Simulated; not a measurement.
Reactions of CH7ClOSi2, SMILES `C[SiH2][SiH](O)Cl`.

Calculated with an electronic-structure code (gas phase, PBE0-D4/def2-TZVP geometries, no zero-point term in ΔE). CBS: MP2 limit from def2 TZ/QZ plus the TZ coupled-cluster correction, frozen cores. This one scheme is used for every species, atoms too. Functionals use def2-TZVPP. Open shells (•) are unrestricted, without spin–orbit coupling. Spin–orbit coupling would lower the free atoms: a little for C, Cl, O, Si. For Ge outer-core shells are correlated without core-valence functions, so the limit isn't a true one: a few kJ/mol of doubt a bond, and 10 to 20 or more in all where bonds break to atoms. Scalar relativity is left out up to krypton. Each species was taken in one conformer, which may not be the lowest.

| reaction | ωB97M-V (kJ/mol) | MP2/CBS(def2) (kJ/mol) | PBE-D4 (kJ/mol) | PBE0-D4 (kJ/mol) |
| --- | --- | --- | --- | --- |
| `C[SiH2][SiH](O)Cl` + HCl → `C[SiH2][SiH](Cl)Cl` + H₂O | -2 | -9 | -8 | -7 |
| `C[SiH2][SiH](O)Cl` + `[NH2][Al]([F])[F]` → `C[NH][Al]([F])[F]` + `O[SiH]([SiH3])Cl` | 87 | 93 | 84 | 86 |
| `C[SiH2][SiH](O)Cl` → `C[SiH3]` + `O[Si]Cl` | 114 | 139 | 129 | 142 |
| `C[SiH2][SiH](O)Cl` + NH₃ → `C[SiH2][SiH](N)O` + HCl | 50 | 54 | 53 | 53 |
| `C[SiH2][SiH](O)Cl` + `[AlH3]` → `C[SiH2][SiH]([AlH2])Cl` + H₂O | 98 | 94 | 70 | 75 |
| `C[SiH2][SiH](O)Cl` + H₂ → `C[SiH2][SiH2]O` + HCl | 99 | 108 | 97 | 96 |
| `C[SiH2][SiH](O)Cl` + `OC[NH][GeH3]` → `C[SiH2]NCO` + `O[SiH](Cl)[GeH3]` | -70 | -68 | -63 | -65 |
| `C[SiH2][SiH](O)Cl` → `C[SiH2]O` + `[SiH]Cl` | 193 | 216 | 212 | 221 |
| `C[SiH2][SiH](O)Cl` → C• + Cl• + 7 H• + O• + 2 Si• | 4174 | 4218 | 4179 | 4139 |
| `C[SiH2][SiH](O)Cl` + H₂ → `O[SiH]([SiH3])Cl` + CH₄ | -26 | -20 | -23 | -26 |

**Question.** Give the CCSD(T)/CBS values in the same order. (An estimate is asked.)

**Answer.** The program gave: -4, 87, 129, 50, 87, 97, -66, 203, 4175, -26 kJ/mol.

Largest T1 diagnostic: 0.014, for `O[Si]Cl`.

Wall times of runs on species here (2 to 14 atoms): PBE-D4/def2-TZVPP single point (21 runs), 0.1 to 6.5 s each on 2 to 4 threads; B97M-V/def2-TZVPP single point (16 runs), 0.15 to 19 s each on 2 to 4 threads; CCSD(T)/def2-TZVPP single point (21 runs), 0.1 s to 22 min each on 2 to 4 threads, plus one NVIDIA H100 GPU for one of the runs; PBE0-D4/def2-TZVP vibrational analysis (16 runs), 0.15 s to 3.8 min each on 2 to 4 threads. They ran on various AMD EPYC, Arm Neoverse and Intel Xeon processors (where recorded). Some hosts and some GPUs were shared, so the times are rough. The program was a development build.
